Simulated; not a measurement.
Values are calculated unless marked as measured or tabulated.
Neutral fermium, configuration [Rn] 5f12 7s(up 1, down 1).

Level of theory: scalar-relativistic Kohn-Sham, PBE, spin-polarised, spherical densities, finite nucleus; open shells are filled with parallel spins first (spin-orbit coupling, left out, can overturn this in heavy ions); Fermi nuclear charge, rms radius 5.89 fm (estimated from 0.836 A^(1/3) + 0.57 fm) (a radial shooting solver on a logarithmic mesh with Libxc functionals).

Energy parts (eV):
| part | energy |
|---|---|
| total | -944037.99 |
| kinetic | 1153404.38 |
| electron-nucleus | -2429824.77 |
| Hartree | 347360.13 |
| exchange-correlation | -14977.74 |

Orbitals (lengths in bohr, moments of r in powers of bohr; r(max) is where P^2 peaks):
orbital	occ.	eigenvalue (eV)	<r^4>	<1/r>	r(max)	<r^2>
1s up	1	-142559.2	1.239e-07	143.7	0.006920	0.0002050
1s down	1	-142559.2	1.239e-07	143.7	0.006920	0.0002050
2s up	1	-27547.94	0.00001623	33.95	0.04225	0.003027
2s down	1	-27547.93	0.00001623	33.95	0.04225	0.003026
2p up	3	-22145.94	0.00001624	26.91	0.03708	0.002844
2p down	3	-22145.93	0.00001624	26.91	0.03708	0.002844
3s up	1	-7135.261	0.0005708	12.40	0.1203	0.01943
3s down	1	-7134.979	0.0005708	12.40	0.1203	0.01943
3p up	3	-5663.700	0.0007308	10.45	0.1253	0.02161
3p down	3	-5663.399	0.0007308	10.45	0.1253	0.02161
3d up	5	-4546.626	0.0005719	9.593	0.1029	0.01814
3d down	5	-4546.387	0.0005718	9.593	0.1029	0.01814
4s up	1	-1901.666	0.01106	5.436	0.2669	0.08807
4s down	1	-1901.488	0.01106	5.436	0.2669	0.08808
4p up	3	-1422.589	0.01610	4.666	0.2895	0.1054
4p down	3	-1422.443	0.01609	4.666	0.2895	0.1054
4d up	5	-996.9767	0.01977	4.208	0.2919	0.1139
4d down	5	-996.8124	0.01976	4.208	0.2919	0.1139
4f up	7	-566.5852	0.02008	3.869	0.2496	0.1078
4f down	7	-566.3185	0.02006	3.869	0.2497	0.1077
5s up	1	-436.1458	0.1801	2.515	0.5432	0.3594
5s down	1	-435.3142	0.1797	2.517	0.5429	0.3589
5p up	3	-282.6678	0.3068	2.135	0.6085	0.4647
5p down	3	-281.6099	0.3060	2.137	0.6081	0.4641
5d up	5	-137.1192	0.5921	1.793	0.6782	0.6276
5d down	5	-135.9009	0.5917	1.794	0.6777	0.6270
5f up	7	-5.5444	6.223	1.212	0.8246	1.564
5f down	5	-4.4062	7.203	1.203	0.8246	1.629
6s up	1	-60.2859	4.450	1.062	1.139	1.752
6s down	1	-59.2445	4.515	1.058	1.141	1.763
6p up	3	-25.2679	13.21	0.8055	1.394	2.918
6p down	3	-24.5595	13.64	0.7997	1.399	2.958
7s up	1	-4.0768	461.9	0.3248	3.187	16.84
7s down	1	-3.9944	481.2	0.3214	3.220	17.18

The highest occupied level is 7s down at -3.994 eV. For comparison, the ionisation energy in NIST's Atomic Spectra Database is 6.5 eV (semi-empirical). In exact Kohn-Sham theory the highest level is minus the ionisation energy, but local and semilocal functionals leave it too shallow, through self-interaction and a potential that decays too fast; potentials with the right tail come closer. Summed over all electrons, <r^2> = 87.87 bohr^2, which gives a Langevin (diamagnetic) susceptibility term of -69.6 x 10^-6 cm^3/mol. The spin density at the nucleus is 0.73 e/bohr^3 (1s 0.02, 2s -1.43, 3s -10.43, 4s 9.86, 5s -33.30, 6s 28.94, 7s 7.08). Spin moment in Bohr magnetons: 2. The density falls to 0.001 e/bohr^3 at r = 5.01 bohr. The electron density at the nucleus is 1.368e+07 e/bohr^3 (large components only).

The run behind this took 0.48 s of wall time on one thread (processor not recorded).
